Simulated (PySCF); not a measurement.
An unknown gives this computed stick spectrum. Level of theory: TDDFT wB97X-D/def2-SVPD, vertical, gas phase, core orbitals frozen in the response (PySCF). Geometries: GFN2-xTB, one conformer each.

```tsv
state	E (eV)	λ (nm)	f
S1	5.87	211.3	0.505
S2	6.38	194.2	0.035
S3	6.46	191.8	0.046
S4	6.87	180.5	0.0032
S5	7.01	176.9	0.0011
S6	7.06	175.6	0.0013
S7	7.13	173.9	0.0009
S8	7.46	166.2	0.0096
```

Question: Which candidate is it?
A. `C#CCC(=C)C=C`
B. `Cc1ccccc1`
C. `C=C1C=CC=C1C`

Answer: A. Its S1, at 5.87 eV, is the highest among the candidates; the nearest of the others has S1 at 5.49 eV. S1 is HOMO→LUMO (96%). Löwdin shares by element: HOMO carbon 85% or more; LUMO carbon 78% or more (atoms not listed hold the other 22%). At the same level the other candidates give, for their lowest levels:
- `Cc1ccccc1`: 5.49 eV (f 0.003); 6.19 eV (f 0.016); 7.10 eV (f 0.511); 7.14 eV (f 0.740); 7.25 eV (f 0.003); T1 4.25 eV; HOMO -8.74, LUMO 1.56 eV
- `C=C1C=CC=C1C`: 3.33 eV (f 0.017); 5.49 eV (f 0.387); 6.15 eV (f 0.000); 6.44 eV (f 0.002); 7.08 eV (f 0.008); T1 2.25 eV; HOMO -7.90, LUMO -0.11 eV

The values belong to the conformer `[CH:1]#[C:2][CH2:3][C:4](=[CH2:5])[CH:6]=[CH2:7]`: C2–C3–C4–C5 111°, C3–C4–C6–C7 3°.
Triplets come from the Tamm–Dancoff approximation.

Cost: 3 timed runs behind this (TDDFT wB97X-D/def2-SVPD; inputs of 15 atoms) took 33 to 49 s of wall time each, on one thread of Arm Neoverse V1 (where recorded). Some hosts were shared, so the times are rough.
